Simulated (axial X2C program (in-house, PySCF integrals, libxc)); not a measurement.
Excited states of RaS by EOM-EE-CCSD

Calculated with an axial X2C code built on PySCF integrals: two-component X2C with atomic mean-field Coulomb and Gaunt terms, Gaussian nuclei, basis Ra dyall-acv3z, S dyall-av3z with contracted cores.

R = 2.599 Å (near the PBE0 minimum at charge 0 of the determinant lowest at the starting distance; the state shown can have its own minimum elsewhere).

Hartree–Fock spinors of RaS (one of each Kramers pair; a window near the gap, which can cut inner shells):

```json
{"ω": "1/2", "occupied": "yes", "ε (eV)": "-21.53", "character": "51% Ra p, 39% S s, 4% Ra d"}
{"ω": "3/2", "occupied": "yes", "ε (eV)": "-19.63", "character": "96% Ra p"}
{"ω": "1/2", "occupied": "yes", "ε (eV)": "-17.91", "character": "48% Ra p, 35% S s, 6% Ra d"}
{"ω": "1/2", "occupied": "yes", "ε (eV)": "-6.67", "character": "76% S p, 14% Ra d, 5% Ra f"}
{"ω": "3/2", "occupied": "yes", "ε (eV)": "-6.55", "character": "76% S p, 15% Ra d, 6% Ra f"}
{"ω": "1/2", "occupied": "yes", "ε (eV)": "-6.54", "character": "73% S p, 13% Ra d, 6% Ra s"}
{"ω": "1/2", "occupied": "no", "ε (eV)": "-0.59", "character": "67% Ra s, 27% Ra p, 3% S p"}
{"ω": "1/2", "occupied": "no", "ε (eV)": "0.06", "character": "87% Ra p, 9% Ra d, 4% Ra s"}
{"ω": "3/2", "occupied": "no", "ε (eV)": "0.08", "character": "92% Ra p, 7% Ra d"}
{"ω": "1/2", "occupied": "no", "ε (eV)": "0.11", "character": "66% Ra p, 30% Ra s, 3% Ra d"}
{"ω": "1/2", "occupied": "no", "ε (eV)": "0.38", "character": "83% Ra p, 14% Ra d"}
{"ω": "3/2", "occupied": "no", "ε (eV)": "0.41", "character": "83% Ra p, 16% Ra d"}
```

Vertical excitation energies from the closed-shell determinant state of RaS:

```tsv
Ω	excitation (eV)	cm⁻¹	hole of the leading pair	particle of the leading pair	weight of the pair (for Ω = 0 its time-reversed partner can hold as much again)	singles weight
0⁻	1.577	12719	70% S pσ, 12% Ra dσ, 7% Ra sσ	70% Ra sσ, 16% Ra pσ, 6% S pσ	0.46	0.93
1	1.580	12743	70% S pσ, 12% Ra dσ, 7% Ra sσ	70% Ra sσ, 16% Ra pσ, 6% S pσ	0.93	0.93
2	1.741	14042	76% S pπ, 15% Ra dπ	72% Ra sσ, 12% Ra pσ	0.92	0.92
1	1.762	14211	76% S pπ, 15% Ra dπ	72% Ra sσ, 12% Ra pσ	0.83	0.92
0⁺	1.818	14666	75% S pπ, 14% Ra dπ	72% Ra sσ, 12% Ra pσ	0.46	0.92
0⁻	1.827	14733	74% S pπ, 14% Ra dπ	72% Ra sσ, 12% Ra pσ	0.46	0.92
1	1.870	15082	75% S pπ, 14% Ra dπ	72% Ra sσ, 13% Ra pσ	0.83	0.92
0⁺	1.947	15706	71% S pσ, 12% Ra dσ, 6% Ra sσ	72% Ra sσ, 10% Ra pσ, 8% Ra dσ	0.45	0.91
1	3.154	25437	70% S pσ, 12% Ra dσ, 7% Ra sσ	40% Ra pπ, 35% Ra dπ, 11% Ra dσ	0.87	0.92
```

This point took 2.6 min on 1 thread of Arm Neoverse N1 (shared host).

Reference electrons by ω block (each with its −ω partner): 1/2: 31, 3/2: 15, 5/2: 5, 7/2: 1. 16 electrons of RaS correlated (inner shells frozen), 88 natural virtual spinors (a truncated set); levels can be off by some tenths of an eV. Roots sought by Ω: (0: 5, 1: 4, 2: 3, 3: 1); rows need 60 % singles weight and stop where some Ω has no more roots. Missing are any skipped roots, higher Ω and states of a further excitation; these come out far too high here and may in truth be low or lowest. T1 of the reference 0.029 (Lee–Taylor). Some roots did not converge and are left out. Number of frozen shells: Ra 5 s, 4 p, 3 d, 1 f; S 2 s, 1 p. Large amplitudes in the reference (orbital relaxation or multireference character) lower the reliability.
